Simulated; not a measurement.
Ga2+, configuration [Ar] 3d10 4s1.

Method: scalar-relativistic Kohn-Sham, r2SCAN, spin-polarised, spherical densities, finite nucleus; open shells are filled with parallel spins first; meta-GGA in the generalised Kohn-Sham scheme; Fermi nuclear charge, rms radius 3.9973 fm; computed with a radial shooting solver on a logarithmic mesh with Libxc functionals.

Energy parts (eV):
total: -52879.382
kinetic: 53780.765
electron-nucleus: -126856.821
Hartree: 22246.740
exchange-correlation: -2050.066

Orbitals (lengths in bohr, moments of r in powers of bohr; r(90%) holds 90 % of the orbital's charge):
| orbital | occ. | eigenvalue (eV) | r(90%) |
|---|---|---|---|
| 1s up | 1 | -10280.23 | 0.0869 |
| 1s down | 1 | -10280.16 | 0.0869 |
| 2s up | 1 | -1294.012 | 0.337 |
| 2s down | 1 | -1294.027 | 0.337 |
| 2p up | 3 | -1127.147 | 0.311 |
| 2p down | 3 | -1127.139 | 0.311 |
| 3s up | 1 | -173.1205 | 0.975 |
| 3s down | 1 | -173.0700 | 0.975 |
| 3p up | 3 | -122.1619 | 1.05 |
| 3p down | 3 | -122.0894 | 1.04 |
| 3d up | 5 | -39.9404 | 1.37 |
| 3d down | 5 | -39.6808 | 1.35 |
| 4s up | 1 | -27.0570 | 3.05 |
| 4s down | 0 | -24.2980 | 3.10 |
| 4p up | 0 | -18.0022 | 3.54 |
| 4p down | 0 | -16.0147 | 3.96 |

The highest occupied level is 4s up at -27.057 eV. The electron density at the nucleus is 2.853e+04 e/bohr^3 (large components only). For comparison, the ionisation energy in NIST's Atomic Spectra Database is 30.726 eV (measured). In exact Kohn-Sham theory the highest level is minus the ionisation energy, but local and semilocal functionals leave it too shallow, through self-interaction and a potential that decays too fast; potentials with the right tail come closer.

Time and hardware: the run behind this took 0.14 s of wall time on one thread (processor not recorded).
